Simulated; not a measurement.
Lv I, configuration [Rn] 5f14 6d8 7s2 7p6 (a chosen configuration; the ground configuration is not known).

Calculated with a radial shooting solver on a logarithmic mesh with Libxc functionals: Dirac Kohn-Sham, PBE, spin-unpolarised, spherical densities, point nucleus; open shells are shared between the two j in proportion to 2j + 1.

Energy parts (hartree):
total: -52513.8593
kinetic: 81602.3298
electron-nucleus: -151684.5362
Hartree: 18330.5501
exchange-correlation: -762.2030

Orbitals (lengths in bohr, moments of r in powers of bohr; r(max) is where P^2 peaks):
orbital,occ.,eigenvalue (hartree),<r>,r(max),small-component weight
1s1/2,2,-7849.409,0.009004,0.004631,2.31e-01
2s1/2,2,-1626.224,0.03703,0.03183,5.75e-02
2p1/2,2,-1574.609,0.02852,0.02022,5.76e-02
2p3/2,4,-1080.315,0.04282,0.03315,4.19e-02
3s1/2,2,-439.3770,0.09917,0.09267,2.02e-02
3p1/2,2,-417.0789,0.09170,0.08425,2.01e-02
3p3/2,4,-296.6099,0.1172,0.1092,1.54e-02
3d3/2,4,-266.8783,0.09967,0.08222,1.53e-02
3d5/2,6,-247.5517,0.1064,0.08811,1.44e-02
4s1/2,2,-128.2511,0.2132,0.2060,7.92e-03
4p1/2,2,-117.8138,0.2092,0.2009,7.79e-03
4p3/2,4,-83.06710,0.2553,0.2461,5.99e-03
4d3/2,4,-68.48216,0.2463,0.2321,5.75e-03
4d5/2,6,-63.17842,0.2580,0.2432,5.40e-03
4f5/2,6,-44.09416,0.2369,0.1977,5.04e-03
4f7/2,8,-42.51550,0.2424,0.2024,4.90e-03
5s1/2,2,-34.96330,0.4197,0.4090,3.06e-03
5p1/2,2,-30.33770,0.4264,0.4128,2.93e-03
5p3/2,4,-20.12907,0.5148,0.4964,2.19e-03
5d3/2,4,-13.87859,0.5398,0.5099,1.95e-03
5d5/2,6,-12.49161,0.5647,0.5323,1.81e-03
5f5/2,6,-5.02780,0.6341,0.5621,1.38e-03
5f7/2,8,-4.71435,0.6488,0.5738,1.33e-03
6s1/2,2,-7.36195,0.8367,0.7973,9.79e-04
6p1/2,2,-5.63205,0.8859,0.8335,8.74e-04
6p3/2,4,-3.26850,1.099,1.020,5.85e-04
6d3/2,3.2,-1.30361,1.325,1.169,4.00e-04
6d5/2,4.8,-1.08440,1.408,1.233,3.56e-04
7s1/2,2,-0.93639,1.879,1.694,2.09e-04
7p1/2,2,-0.49734,2.193,1.905,1.50e-04
7p3/2,4,-0.20024,3.045,2.535,7.39e-05

The highest occupied level is 7p3/2 at -5.449 eV. The density falls to 0.001 e/bohr^3 at r = 4.93 bohr.

Timing: the calculation behind this took 0.22 s of wall time on one thread (processor not recorded).
